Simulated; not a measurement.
Md, 101 electrons, occupied as [Rn] 5f13 7s2. Method: Dirac Kohn-Sham, PBE, spin-unpolarised, spherical densities, point nucleus; open shells fill j = l - 1/2 first; computed with a radial shooting solver on a logarithmic mesh with Libxc functionals.

Spin-orbit splittings of the eigenvalues, e(l+1/2) - e(l-1/2), with zeta = 2 splitting/(2l+1) and mean radii in bohr:

| shell | occ. | splitting (eV) | zeta (eV) | <r> j=l-1/2 | <r> j=l+1/2 |
|---|---|---|---|---|---|
| 2p | 6 | 6170 | 4113 | 0.03875 | 0.05031 |
| 3p | 6 | 1457 | 971.0 | 0.1188 | 0.1395 |
| 3d | 10 | 276.9 | 110.8 | 0.1196 | 0.1255 |
| 4p | 6 | 397.2 | 264.8 | 0.2712 | 0.3103 |
| 4d | 10 | 69.92 | 27.97 | 0.3037 | 0.3148 |
| 4f | 14 | 19.54 | 5.582 | 0.2971 | 0.3024 |
| 5p | 6 | 103.7 | 69.12 | 0.5725 | 0.6547 |
| 5d | 10 | 15.23 | 6.092 | 0.7142 | 0.7423 |
| 5f | 13 | 2.135 | 0.6099 | 1.071 | 1.121 |
| 6p | 6 | 15.53 | 10.35 | 1.375 | 1.676 |

The calculation behind this needed 0.2 s on one thread (processor not recorded).
